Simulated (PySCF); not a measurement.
Gas-phase reaction: 2 SiH2 + 3 CH2FCF3 + 2 (CH3)2SiH2 ⇌ 4 CH3SiF3 + 2 C3H7 (i-propyl)

Computed with PySCF and rigid-rotor harmonic-oscillator thermochemistry at 1 bar. † marks an energy on the PBE0/def2-TZVP geometry and frequencies; other levels use their own. MP2 freezes the core. Open shells (unrestricted): C3H7 (i-propyl) (multiplicity 2); the rest are closed-shell singlets. MP2 isn't extrapolated to the basis-set limit.

```
level               ΔH°(298 K), kJ
------------------  --------------
MP2/def2-SVP†                -2291
PBE0/def2-SVP†               -2107
PBE0/def2-TZVP                   ?
LDA/def2-TZVP†                   ?
ωB97X-V/def2-TZVP†           -2431
```

Problem. Complete the blanks.

Solution. 
- PBE0/def2-TZVP, ΔH°(298 K), kJ: -2431
- LDA/def2-TZVP†, ΔH°(298 K), kJ: -2339
